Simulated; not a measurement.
Species: Fr LXXXV. Configuration: [He] 2s1. Calculated with a radial shooting solver on a logarithmic mesh with Libxc functionals: Dirac Kohn-Sham, relativistic LDA (MacDonald-Vosko exchange, VWN5 correlation), spin-unpolarised, spherical densities, finite nucleus; Fermi nuclear charge, rms radius 5.6951 fm.

Normalised radial functions P(r) = r R(r) (large component), r in bohr:

r	2s1/2	2p1/2
0.001475	1.3189	0.2196
0.001611	1.3920	0.2399
0.001773	1.4740	0.2646
0.001936	1.5508	0.2898
0.002131	1.6359	0.3203
0.002346	1.7217	0.3544
0.002562	1.8003	0.3893
0.00282	1.8850	0.4318
0.003104	1.9674	0.4793
0.003389	2.0396	0.5279
0.003731	2.1133	0.5871
0.004107	2.1797	0.6534
0.004485	2.2323	0.7210
0.004936	2.2782	0.8032
0.005434	2.3093	0.8948
0.005934	2.3222	0.9880
0.006531	2.3161	1.1003
0.00719	2.2853	1.2248
0.007851	2.2321	1.3500
0.008642	2.1431	1.4996
0.009513	2.0182	1.6629
0.01039	1.8688	1.8249
0.01143	1.6647	2.0147
0.01249	1.4377	2.2001
0.01374	1.1449	2.4137
0.01513	0.8044	2.6369
0.01652	0.4513	2.8475
0.01819	0.0243	3.0802
0.02002	-0.4410	3.3111
0.02186	-0.8944	3.5160
0.02406	-1.4082	3.7255
0.02649	-1.9285	3.9123
0.02892	-2.3972	4.0560
0.03184	-2.8819	4.1742
0.03505	-3.3190	4.2431
0.03827	-3.6603	4.2556
0.04212	-3.9492	4.2078
0.04637	-4.1346	4.0911
0.05063	-4.2027	3.9226
0.05574	-4.1599	3.6739
0.06135	-3.9960	3.3641
0.067	-3.7477	3.0359
0.07375	-3.3865	2.6439
0.08053	-2.9934	2.2684
0.08864	-2.5249	1.8594
0.09758	-2.0464	1.4695
0.1066	-1.6250	1.1435
0.1173	-1.2083	0.8337
0.1291	-0.8538	0.5792
0.141	-0.5916	0.3958
0.1552	-0.3741	0.2471
0.1708	-0.2215	0.1447
0.1865	-0.1286	0.0832
0.2053	-0.0659	0.0423

2s1/2: eigenvalue -28456 eV, 1 radial node at r = 0.0183 bohr, <r> = 0.0591 bohr, 90 % of the charge inside 0.0928 bohr. 2p1/2 (empty): eigenvalue -28256 eV, 0 radial nodes, <r> = 0.0477 bohr, 90 % of the charge inside 0.0798 bohr.

The calculation behind this took 0.02 s of wall time on one thread (processor not recorded).
